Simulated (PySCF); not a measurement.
Isomers of C2H4BN. Gas-phase values, no solvent. One relaxed conformer stands for each flexible species; it need not be the lowest. Strings in code marks are SMILES.

The vertical ionisation energy (Delta-SCF) from two functionals at the same geometries (CAM-B3LYP-D3(BJ)/def2-TZVP), both in PySCF: PBE-D3(BJ)/def2-TZVP and CAM-B3LYP-D3(BJ)/def2-TZVP. Delta-SCF ions had no search for a lower state. 

```
species        PBE-D3(BJ)/def2-TZVP (eV)  CAM-B3LYP-D3(BJ)/def2-TZVP (eV)
-------------  -------------------------  -------------------------------
`BN=C=C`                            9.18                             9.17
`B=C/C=N\[H]`                       9.12                             9.17
`C(BC)#N`                          11.45                            12.02
`C=B/C=N\[H]`                       9.13                             9.17
`[H]/B=C/N=C`                       8.65                             8.60
`BNC#C`                             9.54                             9.61
```

Over these rows, drawn at random from the members with no instability flagged (it was tested for open shells, ions and some series alone), PBE minus CAM-B3LYP-D3(BJ): mean -0.11 eV, from -0.57 eV to +0.06 eV.
